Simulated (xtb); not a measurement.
Relaxation of germylsilane in the triplet state, not its singlet ground state (intended: bonds 3 Ge–H, 1 Ge–Si, 3 H–Si; every atom displaced at random, sigma 0.10 A). Method: GFN2-xTB (xtb 6.7.1).

```bash
xtb start.xyz --gfn 2 --chrg 0 --uhf 2 --ohess vtight --cycles 600 --iterations 500
```

```xyz
8

Si     0.067838    -0.830232     0.790550
Ge     0.096474     0.894424    -0.845265
H      0.981948    -0.652840     1.722411
H     -1.297340    -0.767039     1.686097
H     -0.041217    -2.191932     0.305832
H      1.166117     0.607037    -1.746198
H     -1.354539     0.781454    -1.588269
H      0.380749     2.159193    -0.325090
```

Output:

```
   -------------------------------------------------
          |                Calculation Setup                |
           -------------------------------------------------

          program call               : xtb start.xyz --gfn 2 --chrg 0 --uhf 2 --ohess vtight --cycles 600 --iterations 500
          coordinate file            : start.xyz


           -------------------------------------------------
          |                 G F N 2 - x T B                 |
           -------------------------------------------------

        Reference                      10.1021/acs.jctc.8b01176
      * Hamiltonian:
        H0-scaling (s, p, d)           1.850000    2.230000    2.230000
        zeta-weighting                 0.500000
      * Dispersion:
        s8                             2.700000
        a1                             0.520000
        a2                             5.000000
        s9                             5.000000
      * Repulsion:
        kExp                           1.500000    1.000000
        rExp                           1.000000
      * Coulomb:
        alpha                          2.000000
        third order                    shell-resolved
        anisotropic                    true
        a3                             3.000000
        a5                             4.000000
        cn-shift                       1.200000
        cn-exp                         4.000000
        max-rad                        5.000000


          ...................................................
          :                      SETUP                      :
          :.................................................:
          :  # basis functions                  26          :
          :  # atomic orbitals                  24          :
          :  # shells                           12          :
          :  # electrons                        14          :
          :  max. iterations                   500          :
          :  Hamiltonian                  GFN2-xTB          :
          :  restarted?                      false          :
          :  GBSA solvation                  false          :
          :  PC potential                    false          :
          :  electronic temp.          300.0000000     K    :
          :  accuracy                    1.0000000          :
          :  -> integral cutoff          0.2500000E+02      :
          :  -> integral neglect         0.1000000E-07      :
          :  -> SCF convergence          0.1000000E-05 Eh   :
          :  -> wf. convergence          0.1000000E-03 e    :
          :  Broyden damping             0.4000000          :
          :  net charge                          0          :
          :  unpaired electrons                  2          :
          ...................................................

 iter      E             dE          RMSdq      gap      omega  full diag
   1     -6.4849163 -0.648492E+01  0.102E+01    0.42       0.0  T
   2     -6.5062244 -0.213081E-01  0.871E+00    0.87       1.0  T
   3     -6.4446730  0.615514E-01  0.558E+00    0.37       1.0  T
   4     -6.5159109 -0.712379E-01  0.460E+00    1.12       1.0  T
   5     -6.5654315 -0.495206E-01  0.319E+00    0.98       1.0  T
   6     -6.5658829 -0.451344E-03  0.356E+00    0.99       1.0  T
   7     -6.5771972 -0.113143E-01  0.913E-01    0.75       1.0  T
   8     -6.5775779 -0.380673E-03  0.542E-01    0.79       1.0  T
   9     -6.5775660  0.119170E-04  0.139E-01    0.78       1.0  T
  10     -6.5776067 -0.407601E-04  0.324E-02    0.79       1.1  T
  11     -6.5776084 -0.167725E-05  0.143E-02    0.80       2.5  T
  12     -6.5776076  0.800574E-06  0.182E-02    0.80       1.9  T
  13     -6.5776084 -0.817153E-06  0.290E-03    0.80      12.2  T
  14     -6.5776084 -0.335057E-08  0.715E-04    0.80      49.5  T
  15     -6.5776084  0.146395E-09  0.827E-04    0.80      42.7  T

   *** convergence criteria satisfied after 15 iterations ***

         #    Occupation            Energy/Eh            Energy/eV
      -------------------------------------------------------------
         1        2.0000           -0.6808591             -18.5271
         2        2.0000           -0.6182811             -16.8243
         3        2.0000           -0.4604468             -12.5294
         4        2.0000           -0.4551205             -12.3845
         5        2.0000           -0.4173988             -11.3580
         6        2.0000           -0.3963144             -10.7843
         7        1.0000           -0.3751273             -10.2077
         8        1.0000           -0.1993692              -5.4251 (HOMO)
         9        0.0000           -0.1700734              -4.6279 (LUMO)
        10                         -0.1427102              -3.8833
        11                         -0.1376497              -3.7456
        12                         -0.1094492              -2.9783
        13                         -0.0875332              -2.3819
[...]
 Mol. C8AA /au·bohr⁸  :      88817.235447
 Mol. α(0) /au        :         78.227316


Wiberg/Mayer (AO) data.
largest (>0.10) Wiberg bond orders for each atom

 ---------------------------------------------------------------------------
     #   Z sym  total        # sym  WBO       # sym  WBO       # sym  WBO
 ---------------------------------------------------------------------------
     1  14 Si   2.975 --     5 H    0.897     4 H    0.885     3 H    0.885
                             2 Ge   0.269
     2  32 Ge   2.900 --     7 H    0.869     6 H    0.869     8 H    0.850
                             1 Si   0.269
     3   1 H    0.991 --     1 Si   0.885
     4   1 H    0.991 --     1 Si   0.885
     5   1 H    0.991 --     1 Si   0.897
     6   1 H    0.985 --     2 Ge   0.869
     7   1 H    0.985 --     2 Ge   0.869
     8   1 H    0.983 --     2 Ge   0.850
 ---------------------------------------------------------------------------

Topologies differ in total number of bonds
Writing topology from bond orders to xtbtopo.mol

molecular dipole:
                 x           y           z       tot (Debye)
 q only:       -0.016      -0.425       0.294
   full:       -0.032      -0.232       0.370       1.113
molecular quadrupole (traceless):
                xx          xy          yy          xz          yz          zz
 q only:        0.007      -0.164       0.080      -0.045       1.422      -0.087
  q+dip:        0.355      -0.173       0.178       0.040       1.601      -0.533
   full:        0.708      -0.103      -1.609      -0.087       1.703       0.901

           -------------------------------------------------
          |                Geometry Summary                 |
           -------------------------------------------------

      molecular mass/u    :      106.7606934
   center of mass at/Å    :       -0.0015297       0.5966765      -0.1851147
  moments of inertia/u·Å² :        0.9475723E+01   0.2189944E+03   0.2213405E+03
rotational constants/cm⁻¹ :        0.1779034E+01   0.7697744E-01   0.7616152E-01

 * 5 selected distances

     #   Z          #   Z                                           value/Å
     1  14 Si       3   1 H                                       1.4637008
     1  14 Si       4   1 H                                       1.4635981 (min)
     1  14 Si       5   1 H                                       1.4649051
     2  32 Ge       6   1 H                                       1.5476709 (max)
     2  32 Ge       7   1 H                                       1.5476441

 * 2 distinct bonds (by element types)

   Z      Z             #   av. dist./Å        max./Å        min./Å
   1 H   14 Si          3     1.4640680     1.4649051     1.4635981
   1 H   32 Ge          2     1.5476575     1.5476709     1.5476441

           -------------------------------------------------
          |               Frequency Printout                |
           -------------------------------------------------
 projected vibrational frequencies (cm⁻¹)
eigval :       -0.00    -0.00     0.00     0.00     0.00     0.00
eigval :      105.09   106.46   167.59   243.87   264.07   340.17
eigval :      681.38   756.64   782.21   794.63   815.28   826.56
Molecule has the following symmetry elements: (sigma)
It seems to be the Cs point group
eigval :     1412.46  1640.55  1720.35  2227.43  2239.34  2240.76
 reduced masses (amu)
   1: 22.78   2: 62.55   3: 54.41   4: 59.45   5: 33.28   6: 10.61   7: 38.52   8:  1.97
   9:  1.84  10:  1.61  11:  4.20  12:  4.05  13:  3.03  14:  2.11  15:  1.96  16:  2.12
  17:  1.71  18:  3.00  19:  1.41  20:  1.96  21:  2.14  22:  1.21  23:  2.17  24:  2.21
 IR intensities (km·mol⁻¹)
   1:  0.14   2:  0.10   3:  0.04   4:  0.04   5:  0.25   6:  1.34   7:  0.16   8:  1.15
   9:  0.53  10:  2.70  11:  3.77  12:  9.90  13:165.07  14:191.80  15:117.18  16:311.62
  17:167.97  18:392.43  19:410.70  20:868.96  21:700.46  22:  0.78  23:481.32  24:451.88
 Raman intensities (Ä⁴*amu⁻¹)
   1:  0.00   2:  0.00   3:  0.00   4:  0.00   5:  0.00   6:  0.00   7:  0.00   8:  0.00
   9:  0.00  10:  0.00  11:  0.00  12:  0.00  13:  0.00  14:  0.00  15:  0.00  16:  0.00
  17:  0.00  18:  0.00  19:  0.00  20:  0.00  21:  0.00  22:  0.00  23:  0.00  24:  0.00
 output can be read by thermo (or use thermo option).
 writing <g98.out> molden fake output.
 recommended (thermochemical) frequency scaling factor: 1.0
           -------------------------------------------------
          |             Thermodynamic Functions             |
           -------------------------------------------------

cs  symmetry found (for desy threshold:  0.10E+00) used in thermo

          ...................................................
          :                      SETUP                      :
          :.................................................:
          :  # frequencies                          18      :
          :  # imaginary freq.                       0      :
          :  linear?                             false      :
          :  only rotor calc.                    false      :
          :  symmetry                               cs      :
          :  rotational number                       1      :
          :  scaling factor                  1.0000000      :
          :  rotor cutoff                   50.0000000 cm⁻¹ :
          :  imag. cutoff                  -20.0000000 cm⁻¹ :
          :.................................................:

    mode    ω/cm⁻¹     T·S(HO)/kcal·mol⁻¹    T·S(FR)/kcal·mol⁻¹   T·S(vib)
   ------------------------------------------------------------------------
       1    105.09    -1.00110 ( 95.12%)    -0.83620 (  4.88%)    -0.99306
       2    106.46    -0.99354 ( 95.36%)    -0.83234 (  4.64%)    -0.98607
       3    167.59    -0.73416 ( 99.21%)    -0.69806 (  0.79%)    -0.73388
       4    243.87    -0.52905 ( 99.82%)    -0.58698 (  0.18%)    -0.52915
       5    264.07    -0.48739 ( 99.87%)    -0.56342 (  0.13%)    -0.48749
   ------------------------------------------------------------------------

   temp. (K)  partition function   enthalpy   heat capacity  entropy
                                   cal/mol     cal/K/mol   cal/K/mol   J/K/mol
 298.15  VIB   32.6                 2465.216     15.138     15.141
         ROT  0.518E+05              888.752      2.981     24.552
         INT  0.169E+07             3353.968     18.119     39.693
         TR   0.107E+28             1481.254      4.968     39.895
         TOT                        4835.2220    23.0872    79.5881   332.9966

       T/K    H(0)-H(T)+PV         H(T)/Eh          T*S/Eh         G(T)/Eh
   ------------------------------------------------------------------------
    298.15    0.770542E-02    0.472654E-01    0.378149E-01    0.945053E-02
   ------------------------------------------------------------------------

         :::::::::::::::::::::::::::::::::::::::::::::::::::::
         ::                  THERMODYNAMIC                  ::
         :::::::::::::::::::::::::::::::::::::::::::::::::::::
         :: total free energy          -6.580480208082 Eh   ::
         ::.................................................::
         :: total energy               -6.589930742343 Eh   ::
         :: zero point energy           0.039559989169 Eh   ::
         :: G(RRHO) w/o ZPVE           -0.030109454909 Eh   ::
         :: G(RRHO) contrib.            0.009450534260 Eh   ::
         :::::::::::::::::::::::::::::::::::::::::::::::::::::

optimized geometry written to: xtbopt.xyz


           -------------------------------------------------
          | TOTAL ENERGY               -6.589930742343 Eh   |
          | TOTAL ENTHALPY             -6.542665336369 Eh   |
          | TOTAL FREE ENERGY          -6.580480208082 Eh   |
          | GRADIENT NORM               0.000339679578 Eh/α |
          | HOMO-LUMO GAP               3.046101358766 eV   |
           -------------------------------------------------
```

xtb reports convergence, with a final gradient norm of 0.00034 Eh/bohr and no imaginary frequencies, but the structure is not the intended molecule: on the triplet surface the Ge–Si bond has broken (Wiberg bond order 0.269), leaving a loosely bound pair of SiH3 and GeH3 fragments.
